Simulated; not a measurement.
Task: Charge is removed step by step from the 7s down level of Ra, starting from [Rn] 7s(up 1, down 1). Calculated with a radial shooting solver on a logarithmic mesh with Libxc functionals: scalar-relativistic Kohn-Sham, PBE, spin-polarised, spherical densities, finite nucleus; Fermi nuclear charge, rms radius 5.7211 fm. At the starting occupation the eigenvalue is -3.280 eV. Estimate the energy to remove one whole electron from this level, the eigenvalue at the end, and how far E(n) bends from a straight line.

Result: Delta-SCF 5.290 eV; final eigenvalue -7.227 eV; the deviation from the straight line is -0.512 eV at 0.5 electron removed, the largest on the grid computed. Slater's transition state (half an electron removed) gives 5.274 eV. Integrating minus the eigenvalue over the occupation (Janak's theorem) gives 5.289 eV. In this scalar-relativistic scheme the density is built from large components alone, so the theorem holds only approximately. The mean slope of the eigenvalue, de/dn, is 3.95 eV per electron. Ionisation energy of Ra in the NIST Atomic Spectra Database: 5.278 eV (measured).

Beside tabulated values, note that scalar-relativistic runs lack spin-orbit coupling.

Run times: 9 timed runs behind this took 0.25 to 0.32 s of wall time each (median 0.26 s), on one thread (processor not recorded).
